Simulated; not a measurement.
Reactions of `C=C(S)S[SiH2]F`.

Gas-phase electronic energies from the program, PBE0-D4/def2-TZVP geometries. CCSD(T)/CBS is the MP2 limit (def2-TZVPP, def2-QZVPP) plus CCSD(T) − MP2 in def2-TZVPP, frozen cores. This one scheme is used for every species. DFT in def2-TZVPP. Elements past krypton have def2 core potentials. For I outer-core shells are correlated without core-valence functions, which leaves a few kJ/mol of doubt a bond. Each species was taken in one conformer, which may not be the lowest.

```csv
reaction,B2PLYP (kJ/mol),PBE-D4 (kJ/mol),HF/CBS(def2) (kJ/mol),CCSD(T)/CBS(def2) (kJ/mol)
`C=C(S)S[SiH2]F` + `NBO` → `NBO[SiH2]F` + `C=C(S)S`,-57,-35,-77,-50
`C=C(S)S[SiH2]F` + `N[SiH3]` → `F[SiH2]N[SiH3]` + `C=C(S)S`,-21,-8,-31,-17
`C=C(S)S[SiH2]F` + HI → `F[SiH2]I` + `C=C(S)S`,-24,-20,-32,-22
`C=C(S)S[SiH2]F` + `C#CO` → `C#CO[SiH2]F` + `C=C(S)S`,-48,-26,-65,-41
`C=C(S)S[SiH2]F` + `[SiH3]S` → `F[SiH2]S[SiH3]` + `C=C(S)S`,-8,-7,-9,-6
```

Largest T1 diagnostic: 0.013, for `C#CO`.

Wall times of runs on species here: PBE0-D4/def2-TZVP vibrational analysis (10 runs), 3.6 s to 8.5 min each. They ran on 2 to 4 threads of various AMD EPYC, Arm Neoverse and Intel Xeon processors (where recorded), plus one NVIDIA H100 GPU for one of the runs. Some shared hosts and GPUs; development build.
